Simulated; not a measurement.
Consider the substitution at a C–B bond: `CBCC` + `N=C=CO` → `CCN=C=CO` + `BC`.

Calculated with an electronic-structure code (gas phase, PBE0-D4/def2-TZVP geometries, no zero-point term in ΔE). CBS: MP2 limit from def2 TZ/QZ plus the TZ coupled-cluster correction, frozen cores. This one scheme is used for every species. Functionals use def2-TZVPP. B3LYP here is the variant with VWN-RPA as its local correlation; programs differ in this. Each species was taken in one conformer, which may not be the lowest.

**Question.** Is it downhill or uphill in electronic energy at CCSD(T)/CBS, and by how much? (Best estimate.)

**Answer.** Computed: Uphill: ΔE = +12.8 kcal/mol.

**Question.** What do these levels give: PBE0-D4, B3LYP-D4, B2PLYP, PBE, r2SCAN, PBE0, SCS-MP2/def2-TZVPP, CCSD(T)/def2-TZVPP, MP2/def2-QZVPP, SCS-MP2/def2-QZVPP, HF/CBS(def2), MP2/CBS(def2)? (Estimate.)

**Answer.** Computed: PBE0-D4 13.6, B3LYP-D4 12.4, B2PLYP 12.0, PBE 13.4, r2SCAN 13.7, PBE0 13.4, SCS-MP2/def2-TZVPP 11.2, CCSD(T)/def2-TZVPP 12.5, MP2/def2-QZVPP 12.2, SCS-MP2/def2-QZVPP 11.4, HF/CBS(def2) 10.3, MP2/CBS(def2) 12.3 kcal/mol.

Largest T1 diagnostic among the species: 0.014.

In def2-TZVPP, CCSD(T) changes the Hartree–Fock value by +2.1 kcal/mol (the triples alone add −0.1 kcal/mol) and MP2 changes it by +1.6 kcal/mol.

Wall-clock times of runs on species here (7 to 13 atoms): PBE0-D4/def2-TZVPP single point (4 runs), 1.3 to 3.2 s each; CCSD(T)/def2-TZVPP single point (4 runs), 7 s to 5.4 min each. They ran on 2 to 4 threads of Arm Neoverse N1 or Arm Neoverse V1 (where recorded). Some hosts were shared, so the times are rough. The program was a development build.
